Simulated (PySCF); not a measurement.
Choosing a basis for TDDFT

Species: CBrF3.
Atom-mapped SMILES: `[F:1][C:2]([F:3])([F:4])[Br:5]`

Structure used (PBE0-D3(BJ)/def2-SVP), in Å, numbered top down from 1:
```xyz
5
CBrF3 angstrom
F     -0.581   -0.606   -1.073
C     -0.116    0.004   -0.001
F     -0.596   -0.592    1.072
F     -0.522    1.257   -0.011
Br     1.814   -0.064    0.013
```

TDDFT with PBE0 (PySCF), vertical singlets, core orbitals frozen in the response, spherical d and f functions. Isolated species at its PBE0-D3(BJ)/def2-SVP geometry, gas phase. Relativistic effects, spin–orbit coupling among them, are left out although an element past zinc is present.

```csv
basis,functions,diffuse,S1 (eV),S2 (eV),S3 (eV),S4 (eV),S5 (eV),LUMO (eV),α (au)
6-31G*,88,no,6.53,6.53,9.70,9.74,10.49,-0.69,27.3
def2-SVP,88,no,6.74,6.74,10.03,10.12,10.88,-0.53,26.2
aug-cc-pVDZ,128,yes,6.41,6.41,8.49,8.49,9.34,-1.07,37.2
def2-SVPD,130,yes,6.38,6.38,8.77,8.77,9.42,-1.14,38.1
def2-TZVP,172,no,6.52,6.53,9.60,10.02,10.67,-0.85,33.5
def2-TZVPD,214,yes,6.42,6.42,8.40,8.40,9.22,-1.04,38.5
aug-cc-pVTZ,243,yes,6.42,6.42,8.40,8.40,9.22,-1.04,38.4
```

Q: How much do these states and the polarisability depend on the basis?

A: States are compared by their number. Against the largest diffuse basis here (aug-cc-pVTZ, itself not a converged limit), sets without diffuse functions differ by up to 0.32 eV in S1 and 1.67 eV in S5; the smaller diffuse sets differ by up to 0.04 and 0.20 eV. State by state, the largest deviation of a set without diffuse functions is S1 0.32, S2 0.32, S3 1.63, S4 1.72, S5 1.67 eV. The same number needn't mean the same state in each row. Against aug-cc-pVTZ the polarisability deviates by -29% in 6-31G*, -32% in def2-SVP, -3% in aug-cc-pVDZ, -1% in def2-SVPD, -13% in def2-TZVP, 0% in def2-TZVPD.

Wall times with 5 atoms in the input: TDDFT PBE0/def2-SVP, 6.2 s; TDDFT PBE0/6-31G*, 6.7 s; TDDFT PBE0/aug-cc-pVDZ, 11 s; TDDFT PBE0/def2-TZVP, 16 s; TDDFT PBE0/def2-SVPD, 17 s; TDDFT PBE0/def2-TZVPD, 25 s; TDDFT PBE0/aug-cc-pVTZ, 29 s. They ran on one thread of Arm Neoverse V2 (where recorded). This isn't a like-for-like benchmark. Some hosts were shared with other jobs, which can slow a run.
